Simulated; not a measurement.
Reactions of AlF2H3Si (`F[SiH](F)[AlH2]`).

Calculated with an electronic-structure code (gas phase, PBE0-D4/def2-TZVP geometries, no zero-point term in ΔE). CCSD(T)/CBS is the MP2 limit (def2-TZVPP, def2-QZVPP) plus CCSD(T) − MP2 in def2-TZVPP, frozen cores. This one scheme is used for every species. Functionals use def2-TZVPP. For Se outer-core shells are correlated without core-valence functions, which leaves a few kJ/mol of doubt a bond. Scalar relativity is left out up to krypton. Each species was taken in one conformer, which may not be the lowest. Close contacts that the SMILES don't draw, and that count in the energies: S···Al 2.53 Å in `F[SiH]([AlH2])S`.

```json
{"reaction": "`F[SiH](F)[AlH2]` + `N=C=CO` → `N=C=C[O][AlH2]` + `F[SiH2]F`", "ωB97X-V (kJ/mol)": "-157", "MP2/CBS(def2) (kJ/mol)": "-174", "B2PLYP (kJ/mol)": "-168", "CCSD(T)/CBS(def2) (kJ/mol)": "-162"}
{"reaction": "`F[SiH](F)[AlH2]` + `O[SiH2]O` → `O[SiH2]O[SiH](F)F` + `[AlH3]`", "ωB97X-V (kJ/mol)": "-151", "MP2/CBS(def2) (kJ/mol)": "-162", "B2PLYP (kJ/mol)": "-156", "CCSD(T)/CBS(def2) (kJ/mol)": "-155"}
{"reaction": "`F[SiH](F)[AlH2]` + ethane → `CC[SiH](F)[AlH2]` + H–F", "ωB97X-V (kJ/mol)": "153", "MP2/CBS(def2) (kJ/mol)": "147", "B2PLYP (kJ/mol)": "161", "CCSD(T)/CBS(def2) (kJ/mol)": "148"}
{"reaction": "`F[SiH](F)[AlH2]` + `BO` → `OB[SiH](F)[AlH2]` + H–F", "ωB97X-V (kJ/mol)": "167", "MP2/CBS(def2) (kJ/mol)": "171", "B2PLYP (kJ/mol)": "175", "CCSD(T)/CBS(def2) (kJ/mol)": "164"}
{"reaction": "`F[SiH](F)[AlH2]` + H₂Se → `F[SiH](F)[SeH]` + `[AlH3]`", "ωB97X-V (kJ/mol)": "-73", "MP2/CBS(def2) (kJ/mol)": "-88", "B2PLYP (kJ/mol)": "-75", "CCSD(T)/CBS(def2) (kJ/mol)": "-77"}
{"reaction": "`F[SiH](F)[AlH2]` + `C[NH][AlH2]` → `C[N]([AlH2])[AlH2]` + `F[SiH2]F`", "ωB97X-V (kJ/mol)": "-96", "MP2/CBS(def2) (kJ/mol)": "-116", "B2PLYP (kJ/mol)": "-103", "CCSD(T)/CBS(def2) (kJ/mol)": "-104"}
{"reaction": "`F[SiH](F)[AlH2]` + ethanol → `CC[O][AlH2]` + `F[SiH2]F`", "ωB97X-V (kJ/mol)": "-153", "MP2/CBS(def2) (kJ/mol)": "-170", "B2PLYP (kJ/mol)": "-164", "CCSD(T)/CBS(def2) (kJ/mol)": "-158"}
{"reaction": "`F[SiH](F)[AlH2]` + H₂S → `F[SiH]([AlH2])S` + H–F", "ωB97X-V (kJ/mol)": "77", "MP2/CBS(def2) (kJ/mol)": "64", "B2PLYP (kJ/mol)": "82", "CCSD(T)/CBS(def2) (kJ/mol)": "71"}
{"reaction": "`F[SiH](F)[AlH2]` + H–F → `F[SiH](F)F` + `[AlH3]`", "ωB97X-V (kJ/mol)": "-173", "MP2/CBS(def2) (kJ/mol)": "-180", "B2PLYP (kJ/mol)": "-180", "CCSD(T)/CBS(def2) (kJ/mol)": "-173"}
{"reaction": "`F[SiH](F)[AlH2]` → `F[Si]F` + `[AlH3]`", "ωB97X-V (kJ/mol)": "134", "MP2/CBS(def2) (kJ/mol)": "135", "B2PLYP (kJ/mol)": "118", "CCSD(T)/CBS(def2) (kJ/mol)": "128"}
```

Largest T1 diagnostic: 0.015, for `N=C=C[O][AlH2]`.

Wall times of runs on species here (2 to 13 atoms): PBE0-D4/def2-TZVPP single point (22 runs), 0.15 to 7.5 s each; wB97X-V/def2-TZVPP single point (22 runs), 0.4 to 17 s each; CCSD(T)/def2-QZVPP single point (8 runs), 0.75 s to 4.8 min each; MP2/def2-QZVPP single point (14 runs), 4.9 to 46 s each; CCSD(T)/def2-TZVPP single point (22 runs), 0.25 s to 8.2 min each; PBE0-D4/def2-TZVP vibrational analysis (20 runs), 1.2 s to 3.5 min each. They ran on 2 to 4 threads of various AMD EPYC, Arm Neoverse and Intel Xeon processors (where recorded). Some hosts were shared with other jobs. The program was a development build.
